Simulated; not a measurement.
Tl II, configuration [Xe] 4f14 5d9.5 6s2 5f0.5 (fractional occupations, a model configuration).

Method: scalar-relativistic Kohn-Sham, r2SCAN, spin-polarised, spherical densities, finite nucleus; open shells are filled with parallel spins first (spin-orbit coupling, left out, can overturn this in heavy ions); meta-GGA in the generalised Kohn-Sham scheme; Fermi nuclear charge, rms radius 5.4759 fm; computed with a radial shooting solver on a logarithmic mesh with Libxc functionals.

Energy parts (eV):
part                       energy
total                  -550824.28
kinetic                 620065.02
electron-nucleus      -1372377.45
Hartree                 211786.92
exchange-correlation    -10298.78

Orbitals (lengths in bohr, moments of r in powers of bohr; r(max) is where P^2 peaks):
| orbital | occ. | eigenvalue (eV) | <r^2> | r(max) |
|---|---|---|---|---|
| 1s down | 1 | -85700.19 | 0.0003690 | 0.01003 |
| 1s up | 1 | -85700.19 | 0.0003690 | 0.01003 |
| 2s up | 1 | -15299.82 | 0.005605 | 0.05812 |
| 2s down | 1 | -15299.75 | 0.005605 | 0.05812 |
| 2p up | 3 | -13161.50 | 0.004756 | 0.04832 |
| 2p down | 3 | -13161.44 | 0.004756 | 0.04832 |
| 3s up | 1 | -3673.707 | 0.03602 | 0.1638 |
| 3s down | 1 | -3673.696 | 0.03602 | 0.1638 |
| 3p up | 3 | -3055.574 | 0.03724 | 0.1637 |
| 3p down | 3 | -3055.557 | 0.03724 | 0.1637 |
| 3d up | 5 | -2413.058 | 0.03090 | 0.1335 |
| 3d down | 5 | -2413.014 | 0.03090 | 0.1335 |
| 4s up | 1 | -837.1531 | 0.1729 | 0.3689 |
| 4s down | 1 | -837.0960 | 0.1729 | 0.3689 |
| 4p up | 3 | -633.6597 | 0.1977 | 0.3887 |
| 4p down | 3 | -633.6114 | 0.1977 | 0.3888 |
| 4d up | 5 | -393.6778 | 0.2231 | 0.3954 |
| 4d down | 5 | -393.6199 | 0.2231 | 0.3954 |
| 5s up | 1 | -146.8481 | 0.8675 | 0.8090 |
| 5s down | 1 | -146.4874 | 0.8664 | 0.8085 |
| 4f up | 7 | -128.6296 | 0.2629 | 0.3590 |
| 4f down | 7 | -128.5514 | 0.2627 | 0.3590 |
| 5p up | 3 | -91.3278 | 1.146 | 0.9043 |
| 5p down | 3 | -90.8928 | 1.145 | 0.9037 |
| 5d up | 5 | -28.6933 | 2.133 | 1.108 |
| 5d down | 4.5 | -28.2405 | 2.144 | 1.107 |
| 6s up | 1 | -20.3202 | 5.859 | 2.000 |
| 6s down | 1 | -20.1502 | 5.919 | 2.009 |
| 5f up | 0.5 | -1.9844 | 127.8 | 9.915 |

The highest occupied level is 5f up at -1.984 eV. The density falls to 0.001 e/bohr^3 at r = 3.83 bohr. Summed over all electrons, <r^2> = 112.7 bohr^2, which gives a Langevin (diamagnetic) susceptibility term of -89.2 x 10^-6 cm^3/mol.

Empty levels of this run are not shown, since the potential may be unsettled where no density lies.

The calculation behind this took 0.59 s (wall time) on one thread (processor not recorded).
